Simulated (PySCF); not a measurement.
Field gradients from PBE0/pcSseg-1 densities (PySCF, non-relativistic) at GFN2-xTB geometries, isolated species, one conformer each; χzz is the principal value of largest magnitude, with Q(14N) = 0.02044 b, Q(17O) = −0.0256 b. GFN2-xTB bond lengths can be off by several hundredths of an ångström, more for odd bonds, and the gradients follow them. The basis is small and wasn't made for field gradients, so the couplings can be 20 % off.

Question: Rank these 14N sites by the size of the quadrupole coupling, smallest first.
A. The silicon-bound nitrogen of `C#C[C@H](C)[SiH2]NCC`
B. The silicon-bound nitrogen of `C=C(C)[C@H]1C[Si@H](N)C1`
C. The amide nitrogen of `NC(=O)C1=C[C@@H](F)COC1`
D. N6 (hydrazine nitrogen) in `[CH2:1]=[CH:2][C@@H:3]1[CH2:4][CH2:5][N:6]([CH2:7][CH3:8])[NH:9]1`
E. N4 (ring nitrogen) in `[Cl:1][c:2]1[cH:3][n:4]([CH:5]2[CH2:6][CH2:7]2)[cH:8][nH+:9]1`
F. N9 (C=N nitrogen) in `[CH3:1][CH2:2][N:3]1[CH2:4][C@@H:5]([CH3:6])[C:7]([CH3:8])=[N:9]1`

Answer: E (1.622 MHz), B (4.353 MHz), C (4.539 MHz), A (4.862 MHz), F (5.608 MHz), D (6.898 MHz).

These 17O couplings (χzz in MHz, η) are listed in rising order: (-10.16, 0.48); (-9.128, 0.11); (9.723, 0.02). Assign them to: O3 (amide oxygen) in `[NH2:1][C:2](=[O:3])[C:4]1=[CH:5][C@@H:6]([F:7])[CH2:8][O:9][CH2:10]1`; the silyl ether oxygen of `C=N[SiH]1OCCCO1`; O10 (furan-type oxygen) in `[CH3:1][S:2][c:3]1[cH:4][cH:5][c:6]([C:7](=[O:8])[Cl:9])[o:10]1`.

-10.16 MHz, η 0.48: the silyl ether oxygen of `C=N[SiH]1OCCCO1`; -9.128 MHz, η 0.11: O10 (furan-type oxygen) in `[CH3:1][S:2][c:3]1[cH:4][cH:5][c:6]([C:7](=[O:8])[Cl:9])[o:10]1`; 9.723 MHz, η 0.02: O3 (amide oxygen) in `[NH2:1][C:2](=[O:3])[C:4]1=[CH:5][C@@H:6]([F:7])[CH2:8][O:9][CH2:10]1`.

All sites together:

```tsv
nucleus	site	Vzz (au)	η	χzz (MHz)
14N	N9 (C=N nitrogen) in [CH3:1][CH2:2][N:3]1[CH2:4][C@@H:5]([CH3:6])[C:7]([CH3:8])=[N:9]1	-1.168	0.13	-5.608
14N	N4 (ring nitrogen) in [Cl:1][c:2]1[cH:3][n:4]([CH:5]2[CH2:6][CH2:7]2)[cH:8][nH+:9]1	-0.338	0.20	-1.622
14N	N6 (hydrazine nitrogen) in [CH2:1]=[CH:2][C@@H:3]1[CH2:4][CH2:5][N:6]([CH2:7][CH3:8])[NH:9]1	-1.436	0.35	-6.898
14N	the silicon-bound nitrogen of C=C(C)[C@H]1C[Si@H](N)C1	-0.906	0.35	-4.353
14N	the silicon-bound nitrogen of C#C[C@H](C)[SiH2]NCC	-1.012	0.35	-4.862
14N	the amide nitrogen of NC(=O)C1=C[C@@H](F)COC1	-0.945	0.04	-4.539
17O	O3 (amide oxygen) in [NH2:1][C:2](=[O:3])[C:4]1=[CH:5][C@@H:6]([F:7])[CH2:8][O:9][CH2:10]1	-1.617	0.02	9.723
17O	the silyl ether oxygen of C=N[SiH]1OCCCO1	1.690	0.48	-10.16
17O	O10 (furan-type oxygen) in [CH3:1][S:2][c:3]1[cH:4][cH:5][c:6]([C:7](=[O:8])[Cl:9])[o:10]1	1.517	0.11	-9.128
```

Timing: 8 timed runs behind this (PBE0/pcSseg-1 NMR shielding; inputs of 15 to 23 atoms) took 27 s to 2.2 min of wall time each (median 34 s), on one thread of various Arm Neoverse processors (where recorded). Some hosts were shared, so the times are rough.
